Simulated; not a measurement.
The numbers below are computed, except where a source is named.
Question: Species: neutral polonium. Configuration: [Hg] 6p4. Code: a radial shooting solver on a logarithmic mesh with Libxc functionals. Model: non-relativistic Kohn-Sham, r2SCAN, spin-unpolarised, spherical densities, point nucleus; meta-GGA in the generalised Kohn-Sham scheme; relativity is left out, which matters for an element this heavy. Some entries of the table are withheld. Estimate them.

| orbital | occ. | eigenvalue (eV) | <r> (bohr) |
|---|---|---|---|
| 1s | 2 | -83166.51 | 0.01802 |
| 2s | 2 | -14127.21 | 0.07567 |
| 2p | 6 | -13611.92 | 0.06391 |
| 3s | 2 | -3417.794 | 0.1898 |
| 3p | 6 | -3171.700 | (1) |
| 3d | 10 | -2713.073 | 0.1572 |
| 4s | 2 | -786.7072 | 0.4123 |
| 4p | 6 | -676.6476 | 0.4144 |
| 4d | 10 | -473.4921 | 0.4170 |
| 4f | 14 | (2) | 0.4204 |
| 5s | 2 | -140.3243 | 0.9039 |
| 5p | 6 | -102.0448 | (3) |
| 5d | 10 | -38.6307 | 1.155 |
| 6s | 2 | -13.6617 | (4) |
| 6p | 4 | -5.9685 | 2.862 |

Answer: 
(1) 3p <r> (bohr): 0.1805
(2) 4f eigenvalue (eV): -197.8448
(3) 5p <r> (bohr): 0.9618
(4) 6s <r> (bohr): 2.348

Run time: the calculation behind this took 0.1 s on one thread (processor not recorded).
